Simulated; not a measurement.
`C[Si](Cl)(Cl)I` + NH₃ → `C[Si](N)(Cl)Cl` + HI at 400 K and 1 bar (ligand exchange at the Si–I bond).

Calculated with an electronic-structure code (gas phase, PBE0-D4/def2-TZVP geometries, no zero-point term in ΔE). CCSD(T)/CBS adds triple-zeta CCSD(T) − MP2 to the extrapolated MP2 energy (def2 sets, frozen cores). This one scheme is used for every species. Elements past krypton have def2 core potentials. For I outer-core shells are correlated without core-valence functions, which leaves a few kJ/mol of doubt a bond. One conformer a species, not always the lowest.

| species | CCSD(T)/CBS energy (Eh) | H − E (kJ/mol) | S (J/(mol·K)) |
| --- | --- | --- | --- |
| `C[Si](Cl)(Cl)I` | -1546.10079 | 143.4 | 412.4 |
| NH₃ | -56.50880 | 104.2 | 203.1 |
| `C[Si](N)(Cl)Cl` | -1304.56570 | 211.7 | 400.5 |
| HI | -298.03592 | 25.7 | 215.0 |

H − E and S are ideal-gas, rigid-rotor, harmonic terms from PBE0-D4/def2-TZVP, for one conformer and one mirror image of each species. 1 Eh = 2625.50 kJ/mol, R = 8.31446 J/(mol·K).

Task: By hand: ΔE, ΔH, ΔS and ΔG.

Result: ΔE = (-1304.56570) + (-298.03592) − (-1546.10079) − (-56.50880) = 0.00797 Eh = 20.9 kJ/mol. Δ(H − E) = 211.7 + 25.7 − 143.4 − 104.2 = -10.2, so ΔH = 10.7 kJ/mol. ΔS = 400.5 + 215.0 − 412.4 − 203.1 = 0.0 J/(mol·K). ΔG = 10.7 − 400 × (0.0)/1000 = 10.7 kJ/mol.

Task: By hand: the equilibrium constant, and the temperature at which ΔG would vanish if ΔH and ΔS stayed fixed.

Result: log₁₀ K = −ΔG/(RT ln 10) = -1.4. With ΔH or ΔS at zero there is no such temperature.

The number of gas molecules stays the same, so ΔS is small and ΔH decides. A doubt of 5 kJ/mol in ΔE shifts log₁₀ K by 0.7 here. Other conformers and mirror images would add mixing entropy, several J/(mol·K) or more a flexible species. These are equilibria of isolated gas molecules and say nothing of rates. Largest T1 diagnostic: 0.009 (customary marks: 0.02 for closed shells, 0.045 for open ones).

ΔS is within the doubt of such terms, so its sign, and with it that verdict, could turn.

Wall-clock times of runs on species here (2 to 10 atoms): PBE0-D4/def2-TZVP relaxation (4 runs), 2 to 35 s each; PBE0-D4/def2-TZVP vibrational analysis (4 runs), 3.6 s to 2.9 min each. They ran on 2 to 4 threads of various AMD EPYC, Arm Neoverse and Intel Xeon processors (where recorded). Some hosts were shared with other jobs. The program was a development build.
